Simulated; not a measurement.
Calculation: B3LYP-D3(BJ)/def2-TZVP. No frequencies were computed at this level.

Input:
```yaml
crystal:
  periodic: [false, false, false]
  atoms:
    - { symbol: C, position_ang: [-0.923292, 0.172987, 0.212857] }
    - { symbol: S, position_ang: [0.093816, -0.952136, -0.80769] }
    - { symbol: C, position_ang: [1.595155, -0.377523, -0.329176] }
    - { symbol: N, position_ang: [2.613817, 0.025754, 0.007303] }
    - { symbol: H, position_ang: [-0.725243, 1.201189, -0.073901] }
    - { symbol: H, position_ang: [-0.696976, 0.014336, 1.262745] }
    - { symbol: H, position_ang: [-1.957278, -0.084606, 0.005999] }
basis:
  gaussian: { orbitals: def2-tzvp }
hamiltonian:
  xc: b3lyp
  dispersion: d3bj
relax:
  max_steps: 150
```

Output:

```
Functional definition: B3LYP
918 factors; their error is unknown
mean field evaluation 1: about -14439.5831 eV, gradient 6.9e1 eV
mean field evaluation 2: about -14409.8401 eV, gradient 1.3e2 eV
mean field evaluation 4: about -14449.3239 eV, gradient 1.5e1 eV
mean field evaluation 8: about -14449.7449 eV, gradient 5.6e-2 eV
mean field evaluation 16: about -14449.7625 eV, gradient 1.2e-5 eV
mean field -14449.76250137 eV, -531.0189775245 hartree, gradient 1.2e-5 eV, S^2 0.000000; 0 other end points of the search recorded, 0 dependent functions left out
reference -14449.76271884 eV, -531.0189855164 hartree; 19, 19 occupied and 129, 129 virtual orbitals, 918 factors
relax step   1: F+E_penalty+E_count = -14450.01673558 eV  Δ(F+E_penalty+E_count) = +0.000e0 eV  max|allowed force component| = 1.120e0 eV/Å  Δτ_max = 0.0000 Å  (29 SCF iters, accepted)
these checks for a lower state are left out or cut short: starts, cluster_reference, orbital_swaps, neighbouring_geometries, increment
918 factors; their error is unknown
mean field -14449.77648567 eV, -531.0194914379 hartree, gradient 1.0e-5 eV, S^2 0.000000; 0 other end points of the search recorded, 0 dependent functions left out
reference -14449.77670414 eV, -531.0194994666 hartree; 19, 19 occupied and 129, 129 virtual orbitals, 918 factors
relax step   2: F+E_penalty+E_count = -14450.02858501 eV  Δ(F+E_penalty+E_count) = -1.185e-2 eV  max|allowed force component| = 1.339e-1 eV/Å  Δτ_max = 0.0500 Å  (32 SCF iters, accepted)
these checks for a lower state are left out or cut short: starts, cluster_reference, orbital_swaps, neighbouring_geometries, increment
918 factors; their error is unknown
mean field -14449.77792429 eV, -531.0195443066 hartree, gradient 1.1e-5 eV, S^2 0.000000; 0 other end points of the search recorded, 0 dependent functions left out
reference -14449.77814300 eV, -531.0195523439 hartree; 19, 19 occupied and 129, 129 virtual orbitals, 918 factors
relax step   3: F+E_penalty+E_count = -14450.02957349 eV  Δ(F+E_penalty+E_count) = -9.885e-4 eV  max|allowed force component| = 1.010e-1 eV/Å  Δτ_max = 0.0133 Å  (34 SCF iters, accepted)
these checks for a lower state are left out or cut short: starts, cluster_reference, orbital_swaps, neighbouring_geometries, increment
918 factors; their error is unknown
mean field evaluation 32: about -14449.7593 eV, gradient 1.1e0 eV
mean field -14449.77886515 eV, -531.0195788822 hartree, gradient 1.1e-5 eV, S^2 0.000000; 0 other end points of the search recorded, 0 dependent functions left out
reference -14449.77908411 eV, -531.0195869288 hartree; 19, 19 occupied and 129, 129 virtual orbitals, 918 factors
relax step   4: F+E_penalty+E_count = -14450.03015301 eV  Δ(F+E_penalty+E_count) = -5.795e-4 eV  max|allowed force component| = 4.852e-2 eV/Å  Δτ_max = 0.0129 Å  (34 SCF iters, accepted)
these checks for a lower state are left out or cut short: starts, cluster_reference, orbital_swaps, neighbouring_geometries, increment
918 factors; their error is unknown
mean field -14449.77963894 eV, -531.0196073188 hartree, gradient 1.0e-5 eV, S^2 0.000000; 0 other end points of the search recorded, 0 dependent functions left out
reference -14449.77985831 eV, -531.0196153803 hartree; 19, 19 occupied and 129, 129 virtual orbitals, 918 factors
relax step   5: F+E_penalty+E_count = -14450.03062296 eV  Δ(F+E_penalty+E_count) = -4.699e-4 eV  max|allowed force component| = 1.041e-1 eV/Å  Δτ_max = 0.0212 Å  (33 SCF iters, accepted)
these checks for a lower state are left out or cut short: starts, cluster_reference, orbital_swaps, neighbouring_geometries, increment
918 factors; their error is unknown
mean field -14449.77966588 eV, -531.0196083085 hartree, gradient 1.1e-5 eV, S^2 0.000000; 0 other end points of the search recorded, 0 dependent functions left out
reference -14449.77988518 eV, -531.0196163677 hartree; 19, 19 occupied and 129, 129 virtual orbitals, 918 factors
relax step   6: F+E_penalty+E_count = -14450.03074012 eV  Δ(F+E_penalty+E_count) = -1.172e-4 eV  max|allowed force component| = 3.614e-3 eV/Å  Δτ_max = 0.0051 Å  (34 SCF iters, accepted)
918 factors; their error is unknown
mean field evaluation 64: about -14449.7351 eV, gradient 3.4e0 eV
mean field -14449.77966588 eV, -531.0196083085 hartree, gradient 1.1e-5 eV, S^2 0.000000; 1 other end points of the search recorded, 0 dependent functions left out
reference -14449.77988518 eV, -531.0196163677 hartree; 19, 19 occupied and 129, 129 virtual orbitals, 918 factors
Total energy: -14450.03095942 eV, -531.0288431759 hartree
Atom 0 at    -0.940782     0.180069     0.219515 Å, force     0.001435    -0.003614    -0.003248 eV/Å
Atom 1 at     0.104677    -0.929462    -0.787785 Å, force    -0.000022     0.001191     0.001051 eV/Å
Atom 2 at     1.628950    -0.373229    -0.326114 Å, force    -0.001510    -0.001085    -0.000928 eV/Å
Atom 3 at     2.687135    -0.013914    -0.029437 Å, force     0.000110     0.000772     0.000679 eV/Å
Atom 4 at    -0.771290     1.215475    -0.062644 Å, force    -0.001563     0.000456    -0.000373 eV/Å
Atom 5 at    -0.742953     0.026245     1.276685 Å, force    -0.001545    -0.000345     0.000558 eV/Å
Atom 6 at    -1.965738    -0.105184    -0.012083 Å, force     0.003094     0.002625     0.002260 eV/Å
Dipole moment:    -0.889065     0.012113     0.029554 e Å
```

Cost: very roughly 30 core-seconds.
